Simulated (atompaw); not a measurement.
## Scattering properties, PAW (atompaw) potential for mercury

- Element: mercury
- Generator: atompaw 4.2.0.5
- Type: PAW
- Functional: PBE
- Relativity: scalar-relativistic
- Frozen core: [Kr] 4d10
- Valence charge: 34
- Reference configuration: 4f14 5s2 5p6 5d10 6s2 6p0
- Partial waves: 5s (bound): rc 1.55 bohr; 6s (bound): rc 1.35 bohr; 5p (bound): rc 1.95 bohr; 6p (bound, empty): rc 1.55 bohr; 5d (bound): rc 2.15 bohr; 5d channel at 1.4 Ry: rc 2.15 bohr; 4f (bound): rc 0.60 bohr; 4f channel at -6.25 Ry: rc 0.60 bohr
- Local potential: vpsmatchnc scheme with l = 4 at 0 Ry, radius 2.10 bohr
- Core correction: smooth core density matched at 1.95 bohr
- Augmentation charge: sinc compensation charge, radius 1.85 bohr; PAW radius 2.15 bohr; waves and projectors: custom polynom vanderbiltortho

The phase is arctan(r·u′/u) with u = r·R(r), unwrapped; energies in Ry, scanned from -11 to 5 Ry. A pole is an energy at which the radial function vanishes at the test radius. The pseudo phase is shifted by a multiple of π to meet the all-electron one at the reference energy, and phase errors are pseudo minus all-electron; the curves can meet again beyond the range given. Levels narrower than the energy grid can be missing from the lists of poles.

Task: For each channel, where are the poles, and over which energies does the pseudopotential scatter like the atom?

Result:

```csv
channel,radius (bohr),reference energy (Ry),"poles, all-electron","poles, pseudo",unbroken range about the reference energy with phases within 0.05 rad,phase error 1 Ry above the reference energy (rad)
s,2.15,-0.50,"-8.65, 3.51","-8.65, 3.50",the whole range,-0.000
p,2.15,-0.08,-4.76,-4.76,the whole range,+0.005
d,2.15,-0.72,-0.00,-0.00,the whole range,+0.000
f,2.15,-7.05,-7.06,-7.06,below 1.8,+0.000
```

A Bessel basis up to 400 Ry misses an occupied level by 0.03 Ry, so cutoffs were not judged. Note: ghost state, extra bound levels that the all-electron valence spectrum of the same l lacks: s at -890.0 eV (other channels not judged).

Phases in the f channel:

```csv
E (Ry),all-electron,pseudo
-11.00,1.439,1.439
-10.52,1.436,1.436
-10.04,1.433,1.433
-9.56,1.430,1.430
-9.08,1.427,1.427
-8.60,1.423,1.423
-8.12,1.420,1.420
-7.64,1.415,1.415
-7.16,1.409,1.409
-6.68,-1.733,-1.733
-6.20,-1.739,-1.739
-5.72,-1.745,-1.745
-5.24,-1.751,-1.751
-4.76,-1.758,-1.758
-4.28,-1.766,-1.766
-3.80,-1.774,-1.774
-3.32,-1.784,-1.784
-2.84,-1.796,-1.796
-2.36,-1.809,-1.809
-1.88,-1.825,-1.825
-1.40,-1.845,-1.845
-0.92,-1.870,-1.869
-0.44,-1.902,-1.901
0.04,-1.946,-1.944
0.52,-2.010,-2.006
1.00,-2.112,-2.104
1.48,-2.297,-2.276
1.96,-2.695,-2.633
2.44,-3.460,-3.336
2.92,-4.094,-4.006
3.40,-4.389,-4.336
3.88,-4.538,-4.501
4.36,-4.628,-4.599
4.84,-4.692,-4.666
```

The atompaw run behind this took 15 s of wall time on one thread (processor not recorded).
